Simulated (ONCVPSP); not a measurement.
Which change was made? (U, ONCV)

ONCVPSP 4.0.1 input, shortened (lines: element, Z, core and valence counts, functional; n l f; lmax; l rc ep ncon nbas qcut; lloc lpopt rc5 dvloc0; l nproj debl; icmod fcfact rcfact), LDA (Perdew-Wang 92), scalar-relativistic:

```
  U 92.00   13    4  -001012      upf
    1    0    2.00
    2    0    2.00
    2    1    6.00
    3    0    2.00
    3    1    6.00
    3    2   10.00
    4    0    2.00
    4    1    6.00
    4    2   10.00
    4    3   14.00
    5    0    2.00
    5    1    6.00
    5    2   10.00
    5    3    4.00
    6    0    2.00
    6    1    6.00
    7    0    2.00
    3
    0    2.40    0.00    4    8    5.90
    1    2.20    0.00    4    8    6.30
    2    1.95    0.26    4    8    5.20
    3    1.25    0.00    3    6    8.90
    4    5    1.05   -1.00
    0    2    0.50
    1    3    3.70
    2    2    0.80
    3    2    1.50
    3    2.25    1.65
```

In the d channel the program set the typed energies aside and used 0.050, 0.850 Ha.

Cutoffs, loose and tight: the cutoffs (Ha) at which the residual kinetic energy of the hardest occupied pseudo-wave falls to 1 and 0.1 mHa per electron. They do not see the model core or the augmentation charge, which bear on the density cutoff. Test errors are all-electron minus pseudo excitation energies from the reference, over the configurations 5f3 6s2 6p6 6d1 7s2; 5f3 6s2 6p6 6d1 7s1; 5f3 6s2 6p6 6d1 7s0; 5f2 6s2 6p6 6d2 7s1; variants that change the core or the reference have their own tests.

The base gives: outcome: generated, projector energies reset by the program; cutoff, loose: 66 Ha; cutoff, tight: 136 Ha; bound ghosts: s, p; GHOST(+) flags above zero: d; largest test error (meV): 4 of 4 tests not solved or not reliable.

Question: After one change the result is: outcome: generated, projector energies reset by the program; cutoff, loose: 66 Ha; cutoff, tight: 136 Ha; bound ghosts: s; GHOST(+) flags above zero: p, d; largest test error (meV): 4 of 4 tests not solved or not reliable. Which change was it?
A. p: qcut 5.5
B. s: qcut 8; p: qcut 8.5; d: qcut 7; f: qcut 12
C. reference 5f2.5 6s2 6p6 6d1.5 7s2; wave d scattering state at 0.26 Ha: rc 1.95 bohr, ncon 4, nbas 8, qcut 5.2 1/bohr, 2 projectors, debl 0.8 Ha becomes 6d: rc 1.95 bohr, ncon 4, nbas 8, qcut 5.2 1/bohr, 2 projectors, debl 0.8 Ha
D. d: rc 2.92
E. all radii but the core radius scaled by about 1.08 (s 2.60, p 2.38, d 2.10, f 1.34 bohr); local potential polynomial inside 1.14 bohr (lpopt 5, dvloc0 -1 Ha)

Answer: A. The others give: all radii but the core radius scaled by about 1.08 (s 2.60, p 2.38, d 2.10, f 1.34 bohr); local potential polynomial inside 1.14 bohr (lpopt 5, dvloc0 -1 Ha) → outcome: generated, projector energies reset by the program; cutoff, loose: 43 Ha; cutoff, tight: 97 Ha; bound ghosts: s; GHOST(+) flags above zero: p, d; largest test error (meV): 4 of 4 tests not solved or not reliable | d: rc 2.92 → outcome: generated, projector energies reset by the program; cutoff, loose: 66 Ha; cutoff, tight: 136 Ha; bound ghosts: s, d, p; GHOST(+) flags above zero: none; largest test error (meV): 4 of 4 tests not solved or not reliable | reference 5f2.5 6s2 6p6 6d1.5 7s2; wave d scattering state at 0.26 Ha: rc 1.95 bohr, ncon 4, nbas 8, qcut 5.2 1/bohr, 2 projectors, debl 0.8 Ha becomes 6d: rc 1.95 bohr, ncon 4, nbas 8, qcut 5.2 1/bohr, 2 projectors, debl 0.8 Ha → outcome: generated; cutoff, loose: 83 Ha; cutoff, tight: 139 Ha; bound ghosts: s, p; GHOST(+) flags above zero: d, f; largest test error (meV): -170 | s: qcut 8; p: qcut 8.5; d: qcut 7; f: qcut 12 → outcome: failed: ERROR pspot: first pseudo wave function has node, program will stop.

Time and hardware: 6 timed runs behind this (1 unconverged or failed) lasted 0.45 to 9.3 s of wall time each (median 7.4 s), on one thread (processor not recorded).
